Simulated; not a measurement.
Computed with an electronic-structure code on PBE0-D4/def2-TZVP structures; ΔE is electronic, products minus reactants. CBS: MP2 limit from def2 TZ/QZ plus the TZ coupled-cluster correction, frozen cores. DFT in def2-TZVPP. B3LYP here is the variant with VWN-RPA as its local correlation; programs differ in this. HSE06 is defined as in plane-wave codes. For Se outer-core shells are correlated without core-valence functions, which leaves a few kJ/mol of doubt a bond. Scalar relativity is left out up to krypton. Each species was taken in one conformer, which may not be the lowest.

Consider the substitution at a C–Se bond: `C[Se][SiH3]` + `NB(N)O` → `COB(N)N` + `[SiH3][SeH]`.

```
             level  ΔE (kJ/mol)  difference from CCSD(T)/CBS
       LDA (SPW92)         36.6                        -11.0
            PBE-D4         45.6                         -2.0
         revPBE-D4         46.9                         -0.7
           BLYP-D4         42.5                         -5.1
         r2SCAN-D4         43.8                         -3.8
            B97M-V         41.2                         -6.4
           PBE0-D4         45.2                         -2.4
          B3LYP-D4         41.9                         -5.7
        r2SCANh-D4         43.9                         -3.7
        r2SCAN0-D4         44.0                         -3.6
          HSE06-D4         45.4                         -2.2
      CAM-B3LYP-D4         37.5                        -10.1
           ωB97X-V         40.4                         -7.2
           ωB97M-V         43.2                         -4.4
            B2PLYP         44.3                         -3.3
          PBE-QIDH         47.3                         -0.3
            revPBE         47.3                         -0.3
            r2SCAN         43.8                         -3.8
              PBE0         44.6                         -3.0
             B3LYP         40.5                         -7.1
           r2SCANh         43.9                         -3.7
           r2SCAN0         44.0                         -3.6
             HSE06         44.8                         -2.8
             BHLYP         38.4                         -9.2
         CAM-B3LYP         36.8                        -10.8
           LC-ωPBE         42.4                         -5.2
RPA@PBE/def2-TZVPP         41.1                         -6.5
      MP2/def2-SVP         33.9                        -13.7
     CCSD/def2-SVP         25.1                        -22.5
  CCSD(T)/def2-SVP         25.6                        -22.0
     HF/def2-TZVPP         35.1                        -12.5
    MP2/def2-TZVPP         53.2                          5.6
SCS-MP2/def2-TZVPP         48.2                          0.6
   CCSD/def2-TZVPP         44.0                         -3.6
CCSD(T)/def2-TZVPP         45.5                         -2.1
    MP2/def2-QZVPP         54.4                          6.8
SCS-MP2/def2-QZVPP         49.5                          1.9
      HF/CBS(def2)         34.9                        -12.7
     MP2/CBS(def2)         55.3                          7.7
    CCSD/CBS(def2)         46.1                         -1.5
       CCSD(T)/CBS         47.6                            0
```

Largest T1 diagnostic among the species: 0.010.

At CCSD(T), def2-SVP lies −21.9 kJ/mol from the extrapolated value and def2-TZVPP −2.1 kJ/mol. In def2-TZVPP, CCSD(T) changes the Hartree–Fock value by +10.4 kJ/mol (the triples alone add +1.5 kJ/mol) and MP2 changes it by +18.1 kJ/mol. Leaving LDA and LC-ωPBE aside and taking each functional with its dispersion term where it has one, the values spread over 9.8 kJ/mol, from CAM-B3LYP-D4 to PBE-QIDH. LDA lies −8.4 kJ/mol from PBE without D4.

CCSD(T)/CBS has its own doubt, a few kJ/mol and more with outer-core shells, so smaller differences from it don't rank the levels.

Wall-clock times of runs on species here (6 to 12 atoms): revPBE-D4/def2-TZVPP single point (4 runs), 0.9 to 4.4 s each on 2 to 4 threads; PBE0-D4/def2-TZVPP single point (4 runs), 1.4 to 7 s each on 2 to 4 threads; CCSD(T)/def2-SVP single point (4 runs), 0.95 to 8 s each on 2 to 4 threads; HSE06-D4/def2-TZVPP single point (2 runs), 2.8 to 7.5 s each on 2 threads; wB97M-V/def2-TZVPP single point (4 runs), 4.6 to 26 s each on 2 to 4 threads; PBE0-D4/def2-TZVP vibrational analysis (4 runs), 33 s to 4 min each on 2 to 4 threads. The processor was Arm Neoverse V2 (where recorded). Some hosts were shared with other jobs. The program was a development build.
